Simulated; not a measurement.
```yaml
crystal:
  periodic: [false, false, false]
  atoms:
    - {symbol: C, position_ang: [-1.087866, 1.760269, -0.290678]}
    - {symbol: N, position_ang: [-1.199002, 0.782986, 0.490829]}
    - {symbol: Si, position_ang: [-0.343260, -0.737330, 0.399698]}
    - {symbol: O, position_ang: [0.189026, -1.098927, 1.919287]}
    - {symbol: Ga, position_ang: [1.667981, -0.804047, -0.961688]}
    - {symbol: H, position_ang: [-1.689128, 2.664433, -0.137329]}
    - {symbol: h, position_ang: [-0.405199, 1.790121, -1.154998]}
    - {symbol: H, position_ang: [-1.391686, -1.700705, -0.052467]}
    - {symbol: H, position_ang: [-0.450077, -0.998185, 2.628824]}
    - {symbol: H, position_ang: [2.183291, 0.458287, -1.756082]}
    - {symbol: H, position_ang: [2.525930, -2.116900, -1.085386]}
basis:
  gaussian: {orbitals: def2-SVPD, point_charges: [{charge: -1.00, position_ang: [6.426, -0.738, -0.613]}]}
hamiltonian: {xc: {name: HF}}
correlation: {method: mp2, electrons: all}
output: {forces: true}
```

```sh
$ dft run in.yaml --threads 2 --pin off --events-out ev --progress --plain --max-ram 32768MiB --backend cpu
```

Output, abridged:

```
Error: YAML parse error: error: line 10 column 16: `h` is not an element symbol (H … Og, case-exact)
 8 |     - {symbol: Ga, position_ang: [1.667981, -0.804047, -0.961688]}
 9 |     - {symbol: H, position_ang: [-1.689128, 2.664433, -0.137329]}
10 |     - {symbol: h, position_ang: [-0.405199, 1.790121, -1.154998]}
11 |     - {symbol: H, position_ang: [-1.391686, -1.700705, -0.052467]}
12 |     - {symbol: H, position_ang: [-0.450077, -0.998185, 2.628824]}
```

**Question.** Something in this input is off. What?

**Answer.** An element symbol is wrong. The program refused the input.
